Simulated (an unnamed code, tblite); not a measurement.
Removing and adding an electron: ZnMe(SMe) (C₂H₆SZn). Total charge 0; singlet. Geometry: PBE-D4/def2-SVP. The unnamed code, gas phase; energy differences of separate SCF runs; the oxidised species was run as a doublet alone; the reduced species was run as a doublet alone.

| atom | x (Å) | y (Å) | z (Å) |
| --- | --- | --- | --- |
| Zn1 | -0.4575 | -0.5431 | -0.5477 |
| C2 | 0.6301 | -1.8098 | -1.5363 |
| H3 | 1.1582 | -2.5035 | -0.8509 |
| H4 | 1.3903 | -1.2881 | -2.1526 |
| H5 | -0.0022 | -2.4173 | -2.2165 |
| S6 | -1.7226 | 0.8729 | 0.5523 |
| C7 | -0.4343 | 1.7672 | 1.5242 |
| H8 | 0.1164 | 1.0974 | 2.2137 |
| H9 | -0.9660 | 2.5214 | 2.1366 |
| H10 | 0.2877 | 2.3030 | 0.8771 |

The xTB rows come from tblite. HOMO above LUMO, or a gap near zero within one spin, warns that the state may not be the lowest or that an electron is smeared out.

(1) Estimate orbital energies and vertical ionisation energies and electron affinities at: GFN1-xTB; GFN2-xTB; PBE-D4/def2-TZVP; PBE-D4/def2-TZVPD; r2SCAN-D4/def2-TZVP; r2SCAN-D4/def2-TZVPD; PBE0-D4/def2-TZVP; PBE0-D4/def2-TZVPD.

Answers

(1) 
```csv
level,−HOMO (eV),vertical IE (eV),−LUMO (eV),vertical EA (eV),HOMO–LUMO gap (eV),IE − EA (eV),remarks
GFN1-xTB,10.22,13.29,5.42,2.68,4.80,10.61,–
GFN2-xTB,9.75,12.93,5.69,2.85,4.06,10.08,–
PBE-D4/def2-TZVP,5.34,8.58,1.31,–,4.03,–,gap within one spin near zero (+1 doublet)
PBE-D4/def2-TZVPD,5.39,–,1.41,-0.26,3.98,–,HOMO above zero (-1 doublet)
r2SCAN-D4/def2-TZVP,5.58,8.58,1.02,–,4.56,–,–
r2SCAN-D4/def2-TZVPD,5.61,–,1.08,-0.38,4.52,–,HOMO above zero (-1 doublet)
PBE0-D4/def2-TZVP,6.50,8.62,0.54,–,5.96,–,–
PBE0-D4/def2-TZVPD,6.54,–,0.67,-0.39,5.86,–,HOMO above zero (-1 doublet)
```

   A HOMO above zero means that the electron is unbound at that level or that self-interaction error raises the level; the energy of removing that electron tells which. Raw xTB energy differences between charge states are shifted by several eV; the methods need an empirical correction for them. A negative affinity means that the extra electron isn't bound; its size then hangs on the basis.

Run times (inputs of 10 atoms): wall time on Arm Neoverse V1. For example: PBE0-D4/def2-TZVP single point in the unnamed code (2 runs), 3.5 to 5.5 s each on 4 threads; PBE0-D4/def2-TZVPD single point in the unnamed code (2 runs), 3.4 to 14 s each on 4 threads; r2SCAN-D4/def2-TZVPD single point in the unnamed code (2 runs), 5 to 26 s each on 4 threads. Each time covers all that its run computed. The hosts were shared, so the times are rough. The unnamed code was a development build.
